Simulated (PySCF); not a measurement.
Z-matrix (Å, degrees):
```
B
N 1 1.4474
H 1 1.1960 2 119.49
H 1 1.1960 3 121.02 2 180.00
```
Charge 0, spin multiplicity 3.

Question: Estimate the dipole moment, total energy and highest occupied spin orbital that PySCF with B3LYP-D3(BJ)/def2-TZVP returns for this input.

Answer: 
| Item | Value |
|---|---|
| dipole moment | 1.36 D |
| total energy | -80.7091 Ha |
| highest occupied spin orbital | -8.09 eV |
